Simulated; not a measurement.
Values are calculated unless marked as measured or tabulated.
Ionisation of the actinium ion Ac+, [Rn] 7s2, to [Rn] 7s1 as the strength of local exchange is varied. Code: a radial shooting solver on a logarithmic mesh with Libxc functionals. Model: scalar-relativistic Kohn-Sham, Slater X-alpha exchange (alpha = 2/3 is LDA exchange), no correlation, spin-polarised, spherical densities, finite nucleus; Fermi nuclear charge, rms radius 5.6697 fm.

alpha  E(Ac+) (hartree)  exchange (hartree)  IE (eV)  -e of the level emptied (eV)  <r> of it (bohr)
0.596       -25623.8926           -376.6779   10.481                    8.102 (7s)             4.046
0.654       -25660.8453           -413.9216   10.811                    8.447 (7s)             3.990
0.667       -25669.1351           -422.2837   10.885                    8.526 (7s)             3.977
0.7         -25690.1901           -443.5338   11.076                    8.726 (7s)             3.947
0.768       -25733.6298           -487.4281   11.473                    9.146 (7s)             3.885

NIST Atomic Spectra Database: 11.75 +/- 0.03 eV (semi-empirical). The central value is not met in this range of alpha.

Beside tabulated values, note that scalar-relativistic runs lack spin-orbit coupling.

Run times: 10 timed runs behind this took 0.28 to 0.29 s of wall time each (median 0.29 s), on one thread (processor not recorded).
